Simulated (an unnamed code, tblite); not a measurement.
Forces on AlMe3 (C3H9Al) at its B3LYP-D4/def2-SVP geometry. Total charge 0; singlet.

The xTB rows come from tblite.

GFN1-xTB (tblite), largest force 0.52 eV/Å:

```xyz
13
positions Å, forces eV/Å
Al   -0.003   -0.002   -0.008    0.000    0.000   -0.002
C    -0.598    1.868   -0.145   -0.219    0.471    0.003
C    -1.235   -1.380    0.664   -0.263   -0.411    0.181
C     1.830   -0.490   -0.527    0.496   -0.052   -0.145
H     0.159    2.545   -0.574   -0.200   -0.046    0.081
H    -0.872    2.266    0.850    0.083   -0.014   -0.196
H    -1.511    1.952   -0.763    0.196    0.049    0.076
H    -0.846   -1.831    1.596   -0.134    0.085   -0.143
H    -1.331   -2.214   -0.055   -0.063    0.150    0.143
H    -2.249   -1.004    0.877    0.152   -0.159   -0.016
H     2.046   -1.567   -0.439    0.051    0.208   -0.052
H     2.570    0.048    0.094   -0.097   -0.157   -0.107
H     2.041   -0.191   -1.570   -0.003   -0.124    0.177
```

GFN2-xTB (tblite), largest force 0.51 eV/Å:

```
Al -0.004 -0.002 -0.012
C -0.255 0.441 0.030
C -0.213 -0.429 0.178
C 0.489 0.001 -0.146
H -0.233 -0.105 0.109
H 0.077 -0.010 -0.307
H 0.258 0.079 0.150
H -0.200 0.081 -0.233
H -0.063 0.190 0.235
H 0.224 -0.162 -0.032
H 0.018 0.273 -0.047
H -0.125 -0.212 -0.198
H 0.026 -0.144 0.272
```

PBE-D4/def2-TZVP (unnamed code), largest force 0.14 eV/Å:

```
Al 0.001 0.001 0.002
C -0.043 0.128 -0.008
C -0.083 -0.097 0.047
C 0.127 -0.030 -0.036
H -0.052 -0.058 0.031
H 0.019 -0.032 -0.069
H 0.064 -0.009 0.043
H -0.024 0.033 -0.067
H 0.009 0.060 0.049
H 0.079 -0.020 -0.019
H -0.025 0.080 -0.004
H -0.055 -0.035 -0.043
H -0.017 -0.020 0.073
```

Wall times with 13 atoms in the input: PBE-D4/def2-TZVP single point in the unnamed code, 3.2 s on 2 threads, on Intel Xeon Platinum 8375C. The hosts were shared, and the unnamed code was a development build.
